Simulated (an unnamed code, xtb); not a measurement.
One start relaxed at several levels (xtb for GFN2-xTB, else the unnamed code in def2-TZVP; the unnamed code runs unrestricted): GaO4, start arrangement: trigonal bipyramid, atoms in the order O-O-Ga-O-O.

```xyz
5

O     -0.0478     0.6670    -0.6122
O     -0.7216    -0.1982     0.5117
Ga     0.7694    -0.4687     0.1005
O      0.3979     0.8434     0.8878
O     -0.3979    -0.8434    -0.8878
```
Charge 0, spin multiplicity 2.

Bonds are judged by distance (1.2 times the sum of covalent radii, 1.32 for bridging hydrogen, 1.5 where pieces are held stiffly; atoms across a flat four-ring of two O, N, S or halogen bridges, and doubly bridged s-block atoms, are not joined).

The multiplicity alone is fixed; the levels may sit in different spatial states.

```
level       first stationary point  lowering from it (kcal/mol)                                                                 final structure  point group  Ga–O bonds (Å)   O–O bonds (Å)  lowest mode (cm⁻¹)  rough cost (core-s, shared machine)
----------  ----------------------  ---------------------------  ------------------------------------------------------------------------------  -----------  --------------  --------------  ------------------  -----------------------------------
GFN2-xTB                   minimum                          0.0  planar, 5 bonds (1 Ga with 2 neighbours, 4 O with 2 neighbours) O1O[O][Ga][O]1          C2v  2.158 to 2.159  1.300 to 1.445                 154                                    -
PBE-D3(BJ)                 minimum                          0.0                                                                             [?]          C2v             [?]             [?]                 [?]                                  500
```

### Question
Estimate the withheld PBE-D3(BJ) entries.

### Answer

- PBE-D3(BJ), final structure: planar, 5 bonds (1 Ga with 3 neighbours, 1 O with 1 neighbour, 3 O with 2 neighbours) [O][Ga]1[O]O[O]1
- PBE-D3(BJ), Ga–O bonds (Å): 1.689 to 1.955
- PBE-D3(BJ), O–O bonds (Å): 1.380
- PBE-D3(BJ), lowest mode (cm⁻¹): 118

The multiplicity was held at 2; other spin states were not compared, and one may lie lower.
GFN2-xTB: This xTB method has no spin polarisation; the multiplicity only sets the occupations.
PBE-D3(BJ): At the end point <S²> = 0.76.
